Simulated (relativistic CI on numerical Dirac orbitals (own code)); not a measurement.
Slater and spin-orbit integrals, Cf⁸⁸⁺

These numbers are calculated, not measured: Dirac-Coulomb-Breit CI, orbitals from a KLI potential per configuration, a model potential for QED, unscaled Slater integrals (own radial code, finite nucleus).

Slater integrals F^k, G^k are unscaled and averaged over j, outside the closed core 1s2; ζ comes from projecting the Hamiltonian with its Breit term on Σ l·s of the shell.

- 2s²2p⁵3s: ζ(2p) = 2.8866e+07, G^1(2p,3s) = 222560 cm⁻¹; <r>(2p) = 0.04731, <r^2>(2p) = 0.002782, <r>(3s) = 0.1232, <r^2>(3s) = 0.01749 (bohr units).
- 2s²2p⁵3p: ζ(2p) = 2.8868e+07, F^2(2p,3p) = 562740, G^0(2p,3p) = 242250, G^2(2p,3p) = 250660, ζ(3p) = 8.1497e+06 cm⁻¹; <r>(2p) = 0.04732, <r^2>(2p) = 0.002783, <r>(3p) = 0.1244, <r^2>(3p) = 0.01809 (bohr units).
- 2s²2p⁵3d: ζ(2p) = 2.8892e+07, F^2(2p,3d) = 686480, G^1(2p,3d) = 632460, G^3(2p,3d) = 364690, ζ(3d) = 1.028e+06 cm⁻¹; <r>(2p) = 0.04732, <r^2>(2p) = 0.002783, <r>(3d) = 0.112, <r^2>(3d) = 0.01445 (bohr units).

Averages of the first 10 configurations, taken without configuration mixing, which lowers the lowest level and can move excited configurations by several eV; other configurations of the list can lie among them:

```json
{"Configuration": "2s²2p⁶", "Parity": "even", "States": "1", "Average energy above the lowest level (eV)": "1.8"}
{"Configuration": "2s²2p⁵3s", "Parity": "odd", "States": "12", "Average energy above the lowest level (eV)": "16276.6"}
{"Configuration": "2s²2p⁵3p", "Parity": "even", "States": "36", "Average energy above the lowest level (eV)": "17525.2"}
{"Configuration": "2s²2p⁵3d", "Parity": "odd", "States": "60", "Average energy above the lowest level (eV)": "18456.6"}
{"Configuration": "2s2p⁶3s", "Parity": "even", "States": "4", "Average energy above the lowest level (eV)": "20639.6"}
{"Configuration": "2s2p⁶3p", "Parity": "odd", "States": "12", "Average energy above the lowest level (eV)": "21877.9"}
{"Configuration": "2s2p⁶3d", "Parity": "even", "States": "20", "Average energy above the lowest level (eV)": "22810.0"}
{"Configuration": "2s²2p⁵4s", "Parity": "odd", "States": "12", "Average energy above the lowest level (eV)": "22976.4"}
{"Configuration": "2s²2p⁵4p", "Parity": "even", "States": "36", "Average energy above the lowest level (eV)": "23487.2"}
{"Configuration": "2s²2p⁵4d", "Parity": "odd", "States": "60", "Average energy above the lowest level (eV)": "23865.8"}
```

Time and hardware: the run behind this took 0.84 s of wall time on one thread (processor not recorded).
